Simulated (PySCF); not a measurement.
PySCF input (M06-2X/def2-TZVPD):

```python
from pyscf import gto, scf, dft

mol = gto.M(
    atom='''
    S    -0.92033396    0.01263961    0.45810799
    S     0.82388438    0.04083510   -0.47353801
    H     1.54319333   -0.85559544    0.24688016
    ''',
    basis='def2-tzvpd',
    charge=0,
    spin=1,
    verbose=4,
)

mf = dft.UKS(mol, xc='m062x').density_fit(auxbasis='def2-universal-jkfit')
mf.grids.level = 4
mf.conv_tol = 1e-9
mf.max_cycle = 100
mf.max_memory = 1500
mf.kernel()
if not mf.converged:
    mf = mf.newton()
    mf.kernel(mf.make_rdm1())
for _ in range(2):
    mo, _, stable, _ = mf.stability(return_status=True)
    if stable:
        break
    mf.kernel(mf.make_rdm1(mo, mf.mo_occ))
mf.analyze()
```

Output:

```
PySCF version 2.14.0

[INPUT] verbose = 4
[INPUT] num. atoms = 3
[INPUT] num. electrons = 33
[INPUT] charge = 0
[INPUT] spin (= nelec alpha-beta = 2S) = 1
[INPUT] symmetry False subgroup None
[INPUT] Mole.unit = angstrom
[INPUT] Symbol           X                Y                Z      unit          X                Y                Z       unit  Magmom
[INPUT]  1 S     -0.920333960000   0.012639610000   0.458107990000 AA   -1.739179127536   0.023885401221   0.865698636575 Bohr   0.0
[INPUT]  2 S      0.823884380000   0.040835100000  -0.473538010000 AA    1.556915836507   0.077167155269  -0.894857148472 Bohr   0.0
[INPUT]  3 H      1.543193330000  -0.855595440000   0.246880160000 AA    2.916212750956  -1.616841055027   0.466535887989 Bohr   0.0

nuclear repulsion = 77.9732943938395
number of shells = 37
number of NR pGTOs = 155
number of NR cGTOs = 101
basis = def2-tzvpd
ecp = {}

******** <class 'pyscf.df.df_jk.DFUKS'> ********
method = DFUKS
initial guess = minao
damping factor = 0
level_shift factor = 0
DIIS = <class 'pyscf.scf.diis.CDIIS'>
diis_start_cycle = 1
diis_space = 8
diis_damp = 0
SCF conv_tol = 1e-09
SCF conv_tol_grad = None
SCF max_cycles = 100
direct_scf = False
number electrons alpha = 17  beta = 16
XC library pyscf.dft.libxc version 7.1.2
    S. Lehtola, C. Steigemann, M. J. T. Oliveira, and M. A. L. Marques,  SoftwareX 7, 1–5 (2018)
XC functionals = m062x
    Y. Zhao and D. G. Truhlar,  Theor. Chem. Acc. 120, 215 (2008)
    Y. Zhao and D. G. Truhlar,  Theor. Chem. Acc. 120, 215 (2008)
radial grids:
    Treutler-Ahlrichs [JCP 102, 346 (1995); DOI:10.1063/1.469408] (M4) radial grids

becke partition: Becke, JCP 88, 2547 (1988); DOI:10.1063/1.454033
pruning grids: <function nwchem_prune>
grids dens level: 4
symmetrized grids: False
atomic radii adjust function: <function treutler_atomic_radii_adjust>
small_rho_cutoff = 0
Set gradient conv threshold to 3.16228e-05
tot grids = 73088
******** <class 'pyscf.df.df.DF'> ********
auxbasis = def2-universal-jkfit
init E= -797.034271592555
  alpha nocc = 17  HOMO = -0.227266253592301  LUMO = -0.0487361997897331
  beta  nocc = 16  HOMO = -0.279262338114634  LUMO = -0.227266253592287

WARN: HOMO -0.227266253592301 >= LUMO -0.227266253592287

cycle= 1 E= -796.926953569159  delta_E= 0.107  |g|= 0.17  |ddm|= 1.03
[...]
  beta  nocc = 16  HOMO = -0.304434474630671  LUMO = -0.112076337492773
  HOMO = -0.298372309515  LUMO = -0.112076337493  gap/eV = 5.06937
Extra cycle  E= -796.950354435754  delta_E= -5.37e-11  |g|= 4.75e-06  |ddm|= 1.28e-05
converged SCF energy = -796.950354435754  <S^2> = 0.75505161  2S+1 = 2.0050452
uhf_internal: lowest eigs of H = [0.07418713 0.23524962 0.30994728]
<class 'pyscf.df.df_jk.DFUKS'> wavefunction is stable in the internal stability analysis
**** SCF Summaries ****
Total Energy =                        -796.950354435754434
Nuclear Repulsion Energy =              77.973294393839467
One-electron Energy =                -1255.555171020659373
Two-electron Energy =                  380.631522191065471
Two-electron Coulomb Energy =          432.335015160159401
DFT Exchange-Correlation Energy =      -51.703492969093929
HOMO-LUMO gap [eV] =                     5.069371608654949
**** MO energy ****
                             alpha | beta                alpha | beta
MO #1   energy= -89.9669257608432  | -89.9635675264491  occ= 1 | 1
MO #2   energy= -89.9307533315604  | -89.9236674194527  occ= 1 | 1
MO #3   energy= -8.32155502620938  | -8.32045502315995  occ= 1 | 1
MO #4   energy= -8.28472113629761  | -8.28259652921074  occ= 1 | 1
MO #5   energy= -6.24141028822453  | -6.23947910620866  occ= 1 | 1
MO #6   energy= -6.24044133329526  | -6.23727548903831  occ= 1 | 1
MO #7   energy= -6.23820506355098  | -6.23199024377616  occ= 1 | 1
MO #8   energy= -6.21052765617261  | -6.20170312295549  occ= 1 | 1
MO #9   energy= -6.20391272006835  | -6.19576601989078  occ= 1 | 1
MO #10  energy= -6.1982570665319   | -6.19137483398587  occ= 1 | 1
MO #11  energy= -0.917313473211465 | -0.901196219516184 occ= 1 | 1
MO #12  energy= -0.733844754547182 | -0.703515243000346 occ= 1 | 1
MO #13  energy= -0.513311355583685 | -0.504553871669781 occ= 1 | 1
MO #14  energy= -0.437169654526031 | -0.423293617453357 occ= 1 | 1
MO #15  energy= -0.427492063290439 | -0.377876874236708 occ= 1 | 1
MO #16  energy= -0.318980994497977 | -0.304434474630671 occ= 1 | 1
MO #17  energy= -0.298372309514523 | -0.112076337492773 occ= 1 | 0
MO #18  energy= -0.00765980979087644 | -0.00463230144678972 occ= 0 | 0
MO #19  energy= 0.0117414978418893 | 0.0126765817418642 occ= 0 | 0
MO #20  energy= 0.0377802297086341 | 0.037423072174894  occ= 0 | 0
MO #21  energy= 0.0392530029695614 | 0.0374287797028756 occ= 0 | 0
MO #22  energy= 0.0441523574754688 | 0.0446678681252519 occ= 0 | 0
MO #23  energy= 0.0484659267204574 | 0.0561359400480271 occ= 0 | 0
MO #24  energy= 0.0625993553075861 | 0.0628761255430174 occ= 0 | 0
MO #25  energy= 0.0628692285820873 | 0.0680874730354174 occ= 0 | 0
MO #26  energy= 0.0822992331577233 | 0.0804019609962696 occ= 0 | 0
MO #27  energy= 0.121913204574344  | 0.121084623248052  occ= 0 | 0
MO #28  energy= 0.153831858215771  | 0.153132219097521  occ= 0 | 0
MO #29  energy= 0.173692139495137  | 0.169930161798624  occ= 0 | 0
MO #30  energy= 0.178144292146659  | 0.181820085541118  occ= 0 | 0
MO #31  energy= 0.18721974361622   | 0.188310884368872  occ= 0 | 0
MO #32  energy= 0.210460969610672  | 0.202101459922992  occ= 0 | 0
MO #33  energy= 0.221466905095546  | 0.216187984429736  occ= 0 | 0
MO #34  energy= 0.235117797170099  | 0.2358764935503    occ= 0 | 0
MO #35  energy= 0.244327273467607  | 0.242936758220476  occ= 0 | 0
MO #36  energy= 0.270808101862833  | 0.264282533791759  occ= 0 | 0
MO #37  energy= 0.271313241372741  | 0.268873467106668  occ= 0 | 0
MO #38  energy= 0.284348581124824  | 0.282393955221807  occ= 0 | 0
MO #39  energy= 0.291230315318519  | 0.285458782032599  occ= 0 | 0
MO #40  energy= 0.331785300766217  | 0.331859278455134  occ= 0 | 0
MO #41  energy= 0.401559446387053  | 0.398229642418196  occ= 0 | 0
MO #42  energy= 0.40262471227092   | 0.402165296602006  occ= 0 | 0
MO #43  energy= 0.426340268562882  | 0.425263538371762  occ= 0 | 0
MO #44  energy= 0.451826269551036  | 0.454416325671485  occ= 0 | 0
MO #45  energy= 0.453420287107655  | 0.456951690616935  occ= 0 | 0
MO #46  energy= 0.473853702028256  | 0.481358761215302  occ= 0 | 0
MO #47  energy= 0.491326655033388  | 0.493553100395201  occ= 0 | 0
MO #48  energy= 0.532408839991889  | 0.540766778795503  occ= 0 | 0
MO #49  energy= 0.543912541192381  | 0.543604364462787  occ= 0 | 0
MO #50  energy= 0.556405554467553  | 0.564222783620299  occ= 0 | 0
MO #51  energy= 0.563757420422832  | 0.569753163984298  occ= 0 | 0
MO #52  energy= 0.570380702062357  | 0.571309244598479  occ= 0 | 0
MO #53  energy= 0.639225310389346  | 0.641998681686566  occ= 0 | 0
MO #54  energy= 0.668935905282709  | 0.675578498429614  occ= 0 | 0
MO #55  energy= 0.6744343169846    | 0.687294907870538  occ= 0 | 0
MO #56  energy= 0.690916746507924  | 0.6981776752189    occ= 0 | 0
MO #57  energy= 0.79994544304046   | 0.807001661108728  occ= 0 | 0
MO #58  energy= 0.920128570194933  | 0.933741440481526  occ= 0 | 0
MO #59  energy= 1.14543997004363   | 1.15467496972843   occ= 0 | 0
MO #60  energy= 1.41578003315073   | 1.42206427756512   occ= 0 | 0
MO #61  energy= 1.41974892338836   | 1.42938590391446   occ= 0 | 0
MO #62  energy= 1.48759412872245   | 1.49750048033073   occ= 0 | 0
MO #63  energy= 1.49031955848071   | 1.50454055509121   occ= 0 | 0
MO #64  energy= 1.52303920839118   | 1.53226711748182   occ= 0 | 0
MO #65  energy= 1.52701112543001   | 1.54162899831273   occ= 0 | 0
MO #66  energy= 1.5905632331065    | 1.59898029115681   occ= 0 | 0
MO #67  energy= 1.60073455455103   | 1.61631719802309   occ= 0 | 0
MO #68  energy= 1.62945409329058   | 1.63419030394244   occ= 0 | 0
MO #69  energy= 1.63192684586191   | 1.65039486526426   occ= 0 | 0
MO #70  energy= 1.63204894128174   | 1.65534836064401   occ= 0 | 0
MO #71  energy= 1.6327026825698    | 1.66250245784286   occ= 0 | 0
MO #72  energy= 1.66445847258731   | 1.68000277608904   occ= 0 | 0
MO #73  energy= 1.6690162770261    | 1.68152004023594   occ= 0 | 0
MO #74  energy= 1.66971956186706   | 1.69702616958429   occ= 0 | 0
MO #75  energy= 1.67913613751132   | 1.70549226856709   occ= 0 | 0
MO #76  energy= 1.69364523137054   | 1.70657518683734   occ= 0 | 0
MO #77  energy= 1.7538834947599    | 1.7624685400987    occ= 0 | 0
MO #78  energy= 1.79541171061395   | 1.80098576157608   occ= 0 | 0
MO #79  energy= 1.84416948706887   | 1.88207173501892   occ= 0 | 0
MO #80  energy= 1.90256080752567   | 1.91388388223472   occ= 0 | 0
MO #81  energy= 1.90979733547603   | 1.91871507109726   occ= 0 | 0
MO #82  energy= 1.92650732127485   | 1.93913861611367   occ= 0 | 0
MO #83  energy= 1.93315143744804   | 1.96943057759866   occ= 0 | 0
MO #84  energy= 1.96144945672369   | 1.97674962641047   occ= 0 | 0
MO #85  energy= 1.98534014124343   | 1.99301660380866   occ= 0 | 0
MO #86  energy= 2.1638928463401    | 2.17450540466342   occ= 0 | 0
MO #87  energy= 2.22778162434051   | 2.23170084682442   occ= 0 | 0
MO #88  energy= 2.38383551202532   | 2.39308303596459   occ= 0 | 0
MO #89  energy= 2.45553252759317   | 2.46643855175992   occ= 0 | 0
MO #90  energy= 2.4568894882938    | 2.48193284588778   occ= 0 | 0
MO #91  energy= 2.74523448970434   | 2.74676252402665   occ= 0 | 0
MO #92  energy= 2.95301779283468   | 2.96061058916608   occ= 0 | 0
MO #93  energy= 3.1096647464486    | 3.1253676712703    occ= 0 | 0
MO #94  energy= 8.89963123609708   | 8.93270151205453   occ= 0 | 0
MO #95  energy= 8.9647799168222    | 8.97402603043666   occ= 0 | 0
MO #96  energy= 9.01053437182826   | 9.05213137492147   occ= 0 | 0
MO #97  energy= 9.07220907447578   | 9.07912117065898   occ= 0 | 0
MO #98  energy= 9.1771165250663    | 9.1834042146768    occ= 0 | 0
MO #99  energy= 9.32140881881545   | 9.33227316146876   occ= 0 | 0
MO #100 energy= 18.8170862717506   | 18.8195696164986   occ= 0 | 0
MO #101 energy= 19.241575983932    | 19.2432550341776   occ= 0 | 0

To work with the spin densities directly, `use mulliken_meta_spin()` only printing them here.

[...]
```

It need not be the lowest isomer of its formula.
